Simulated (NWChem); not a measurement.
# Al2Cl4F2; SMILES of its parts [Cl][Al]([Cl])[F].[Al]([F])([Cl])[Cl]

```xyz
8

Al     0.0000     1.4050     0.0000
Al     0.0000    -1.4050     0.0000
F      0.0000     0.0000     1.1688
Cl     1.8367     2.3722     0.0000
Cl    -1.8367     2.3722     0.0000
F      0.0000     0.0000    -1.1688
Cl     1.8367    -2.3722     0.0000
Cl    -1.8367    -2.3722     0.0000
```
Atoms are numbered in this order, from 1.

Level: PBE0/def2-SVP (NWChem), optimised geometry, unscaled harmonic frequencies. 

```
frequency (cm⁻¹)  IR intensity (km/mol)
----------------  ---------------------
37                                  0.8
56                                  0.0
102                                 0.0
122                                 0.0
141                                19.6
143                                23.5
181                                 0.0
201                                 0.0
283                                26.0
302                                 0.0
428                                 0.6
455                                 0.0
508                                 0.0
569                               134.5
611                               531.4
649                                 0.0
669                                 0.0
673                               390.5
```

```yaml
zero_point_energy: 8.8 kcal/mol
thermal correction to the enthalpy at 298.15 K (with zero-point energy): 16.1 kcal/mol
heat capacity Cv: 33.5 cal/(mol K)
entropy at 298.15 K and 1 atm (symmetry number 4): 104.9 cal/(mol K)
dipole_moment: 0.00 D
```

Rigid rotor and harmonic oscillator; modes under 100 cm⁻¹ make the entropy uncertain.
